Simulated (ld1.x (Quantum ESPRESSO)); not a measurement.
**Ra: TM pseudisation with PBE, scalar-relativistic reference atom.**

* Element: Ra
* Generator: ld1.x (Quantum ESPRESSO) 7.5
* Type: norm-conserving Troullier–Martins (Kleinman–Bylander form)
* Functional: PBE
* Relativity: scalar-relativistic
* Frozen core: [Rn]
* Valence charge: 2
* Reference configuration: 6d0 7s2 7p0
* Partial waves: 7p (bound, empty): rc 4.20 bohr; 6d (bound, empty): rc 4.15 bohr; 7s (bound): rc 3.55 bohr
* Local potential: the s channel
* Core correction: none

Poles of the logarithmic derivatives, all-electron (AE) and pseudo (PS). s: poles at 0.4, 3.5 (AE) and 0.4, 2.0, 4.4 (PS) Ry. p: poles at -1.2, 1.2, 4.6 (AE) and 0.9, 4.6 (PS) Ry. d: poles at 0.2, 2.5 (AE) and 0.2, 3.0 (PS) Ry. Test radius 4.56 bohr.

- Cutoffs needed: 6 Ry and 8 Ry (the cutoffs (Ry, on a coarse ladder) from which the occupation-weighted sum of valence levels, in a spherical-Bessel basis at the reference potential, stays within 10 and 1 mRy of its value at 400 Ry)
- Ghost test: no extra level below or beside the all-electron valence levels (p, d, s, f tested) (spherical-Bessel basis up to 400 Ry, 20 bohr box)
- Largest excitation error: +194 meV (all-electron minus pseudo) for 6d0 7s0 7p1, out of 7 test configurations

Time and hardware: the run behind this took 2.1 s of wall time on one thread (processor not recorded).
